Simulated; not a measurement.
Zr II, configuration [Kr] 4d1 5s1 5p1 (not the ground configuration). All-electron calculation, Dirac Kohn-Sham, B86b exchange with PBE correlation, spin-unpolarised, spherical densities, finite nucleus; open shells fill j = l - 1/2 first; Fermi nuclear charge, rms radius 4.2694 fm. Program: a radial shooting solver on a logarithmic mesh with Libxc functionals.

Normalised radial functions P(r) = r R(r) (large component), r in bohr:

```
   r/bohr * 5p1/2 (the largest magnitude, 0.578, reaches the edge; | marks zero)
 0.001254                             *
 0.001449                             *
 0.001686                             *
 0.001947                             *
 0.002249                             *
 0.002618                             *
 0.003024                             *
 0.003492                             *
 0.004065                             *
 0.004695                             *
 0.005422                             *
 0.006313                             *
  0.00729                             *
 0.008419                             *
 0.009802                             *
  0.01132                             |*
  0.01307                             |*
  0.01522                             |*
  0.01758                             |*
   0.0203                             |*
  0.02363                             | *
  0.02729                             | *
  0.03152                             | *
  0.03669                             |  *
  0.04237                             |  *
  0.04894                             |   *
  0.05697                             |   *
  0.06579                             |    *
  0.07599                             |    *
  0.08846                             |    *
   0.1022                             |   *
    0.118                             |   *
   0.1374                             | *
   0.1586                             |*
   0.1832                            *|
   0.2133                         *   |
   0.2463                       *     |
   0.2844                      *      |
   0.3311                     *       |
   0.3824                      *      |
   0.4417                        *    |
   0.5142                            *|
   0.5938                             |  *
   0.6858                             |      *
   0.7983                             |         *
    0.922                             |           *
    1.065                             |            *
     1.24                             |         *
    1.432                             |    *
    1.653                            *|
    1.925                     *       |
    2.223              *              |
    2.567        *                    |
    2.989   *                         |
    3.451  *                          |
    3.986   *                         |
     4.64       *                     |
    5.359            *                |
    6.189                 *           |
    7.205                      *      |
    8.321                         *   |
     9.61                           * |
    11.19                            *|
    12.92                             *
```

5p1/2: eigenvalue -7.698 eV, 3 radial nodes at r = 0.166, 0.542, 1.62 bohr, <r> = 3.94 bohr, 90 % of the charge inside 5.75 bohr.

Run time: the run behind this took 0.2 s of wall time on one thread (processor not recorded).
